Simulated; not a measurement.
Relaxation path of AlGaBr2 (start arrangement: one intended bridge). Calculation: B3LYP (VWN5)-D3(BJ)/def2-TZVP, restricted.

```xyz
4

Al    -0.2730     0.0000    -2.0451
Ga    -0.2730     0.0000     0.3849
Br    -1.4830     0.0000     2.4903
Br     2.0289     0.0000    -0.8301
```
Charge 0, spin multiplicity 1.

Energy above the end point at the optimiser's evaluations (trial steps that it rejected included):

| evaluation | kcal/mol |
|---|---|
| 1 | 23.65 |
| 2 | 13.89 |
| 3 | 8.29 |
| 4 | 4.46 |
| 5 | 1.58 |
| 6 | 0.33 |
| 7 | 0.24 |
| 8 | 0.20 |
| 9 | 0.15 |
| 10 | 0.08 |
| 11 | 0.03 |
| 12 | 0.04 |
| 13 | 0.01 |
| 14 | 0.00 |
| 15 | 0.00 |

Distances along the way (Å):

| evaluation | Ga2–Br4 | Al1–Ga2 |
|---|---|---|
| 1 | 2.60 | 2.43 |
| 3 | 2.93 | 2.77 |
| 6 | 3.52 | 3.39 |
| 9 | 3.56 | 3.42 |
| 12 | 3.37 | 3.39 |
| 15 | 3.43 | 3.46 |

Outcome: it ends as a complex of AlBr + BrGa (closest contact Ga2···Br4 3.4 Å); very flat minimum (lowest mode 19 cm⁻¹; its symmetry is not resolved) (Cs). Another start of this set ends 8.91 kcal/mol lower at this level ([Al]1<-[Br][Ga]<-[Br]1; C2v).
